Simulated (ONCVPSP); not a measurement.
How hard is this thorium (Th) ONCV potential?

Th (Z = 90), optimised norm-conserving Vanderbilt (ONCV), made with ONCVPSP 4.0.1 (PBE, scalar-relativistic). Core [Xe] 4f14 5d10, reference 6s2 6p6 6d2 7s1.5 7p0.5. Waves: 6s+7s: rc 2.35 bohr, ncon 4, nbas 8, qcut 5.2 1/bohr, 2 projectors; 6p+7p: rc 3.20 bohr, ncon 3, nbas 7, qcut 5.1 1/bohr, 2 projectors; 6d: rc 4.00 bohr, ncon 4, nbas 9, qcut 3.1 1/bohr, 3 projectors, debl 1.5 Ha; f scattering state at 0.13 Ha: rc 3.80 bohr, ncon 5, nbas 8, qcut 3 1/bohr, 2 projectors, debl 3 Ha. Local part: polynomial inside 1.95 bohr (lpopt 5, dvloc0 6 Ha). Core correction: Teter function, fcfact 5, rcfact 1.

In the f channel the program set the typed energies aside and used -0.164, 2.836 Ha.

Task: For each optimised wave give the share of its norm inside rc, the residual kinetic energy above qcut (Ha) and the cutoffs (Ha) for errors of 10, 1, 0.1 and 0.01 mHa per electron.

Result:

```json
{"wave": "6s", "norm inside rc": "0.941", "residual KE": "4.6e-06", "10 mHa": "7.5", "1 mHa": "9.8", "0.1 mHa": "11.4", "0.01 mHa": "13.5"}
{"wave": "7s", "norm inside rc": "0.075", "residual KE": "5.8e-06", "10 mHa": "6.4", "1 mHa": "9.3", "0.1 mHa": "11.3", "0.01 mHa": "13.6"}
{"wave": "6p", "norm inside rc": "0.968", "residual KE": "1.0e-08", "10 mHa": "3.3", "1 mHa": "4.3", "0.1 mHa": "6.8", "0.01 mHa": "9.2"}
{"wave": "7p", "norm inside rc": "0.067", "residual KE": "4.5e-09", "10 mHa": "2.3", "1 mHa": "3.5", "0.1 mHa": "5.2", "0.01 mHa": "8.7"}
{"wave": "6d", "norm inside rc": "0.798", "residual KE": "2.8e-05", "10 mHa": "2.8", "1 mHa": "3.6", "0.1 mHa": "4.4", "0.01 mHa": "8.4"}
{"wave": "d projector 2", "norm inside rc": "0.246", "residual KE": "1.2e-03", "10 mHa": "3.8", "1 mHa": "5.3", "0.1 mHa": "14.6", "0.01 mHa": "23.7"}
{"wave": "d projector 3", "norm inside rc": "0.248", "residual KE": "2.2e-02", "10 mHa": "5.1", "1 mHa": "5.9", "0.1 mHa": "13.5", "0.01 mHa": "22.6"}
{"wave": "f projector 1", "norm inside rc": "0.981", "residual KE": "1.6e-01", "10 mHa": "15.3", "1 mHa": "18.2", "0.1 mHa": "20.2", "0.01 mHa": "24.9"}
{"wave": "f projector 2", "norm inside rc": "0.203", "residual KE": "1.5e-01", "10 mHa": "20.1", "1 mHa": "23.4", "0.1 mHa": "26.7", "0.01 mHa": "31.3"}
```

The occupied waves need 9.8 Ha and 11 Ha for 1 and 0.1 mHa. 1 of 4 tests not solved or not reliable.

Run time: the ONCVPSP run behind this needed 5.2 s of wall time on one thread (processor not recorded).
